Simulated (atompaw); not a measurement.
# Before and after: PAW (atompaw) potential for nobelium (No)

atompaw 4.2.0.5 input, output lines left out:

```
No 102
GGA-PBESOL loggrid 2001 logderivrange -5 5 251
7 7 6 5 0 0
7 0 1.75
7 1 0.25
6 2 0
0 0 0
c
c
c
c
c
v
v
c
c
c
c
v
v
c
c
c
v
c
v
3
3.00 2.85 2.35 2.80
n
n
y
1.5
n
y
0.75
n
custom polynom gramschmidtortho sinc
bessel
2.25
3.00
2.95
2.45
3.00
3.00
1.50
1.50
```

Change: local potential bessel scheme, radius 1.88 bohr.

Cutoffs: the cutoffs (Ry, on a coarse ladder) from which the occupation-weighted sum of valence levels, in a spherical-Bessel basis at the reference potential, stays within 10 and 1 mRy of its value at 400 Ry; they do not see the model core or the augmentation charge, which bear on the density cutoff.

Q: What does the change do?

A: The potential gets neither clearly harder nor softer (100 Ry and 180 Ry → 100 Ry and 180 Ry); a bound ghost appears in p, which as a rule spoils a file; the range in which the s phases agree narrows (upper end 3.8 → 2.2); the range in which the p phases agree narrows (upper end at the end of the scan → 0.8). A state that the projectors do not describe sees the local part alone, so a deeper or shallower local part can create or remove a ghost.

| quantity | base | changed |
| --- | --- | --- |
| cutoff, loose | 100 Ry | 100 Ry |
| cutoff, tight | 180 Ry | 180 Ry |
| bound ghosts | none | p |
| s: phases at 3.00 bohr within 0.05 rad from the reference energy up to (Ry; the scan ends near 5) | 3.8 | 2.2 |
| p: phases at 3.00 bohr within 0.05 rad from the reference energy up to (Ry; the scan ends near 5) | to the end of the scan | 0.8 |
| d: phases at 3.00 bohr within 0.05 rad from the reference energy up to (Ry; the scan ends near 5) | to the end of the scan | to the end of the scan |
| f: phases at 3.00 bohr within 0.05 rad from the reference energy up to (Ry; the scan ends near 5) | to the end of the scan | to the end of the scan |
| lowest overlap eigenvalue by channel | s 0.57, p 0.83, d 0.93, f 0.99 | s 0.59, p 0.79, d 0.92, f 0.99 |

 A true bound ghost makes a file unfit for plane-wave use even where its test errors are small: the radial tests pick states by their node count and pass the ghost by. The cutoffs see the waves, projectors and local potential, not the compensation charge or the core.

Timing: of two timed runs behind this, the shorter took 1.6 s of wall time and the longer 1.7 s, on one thread (processor not recorded).
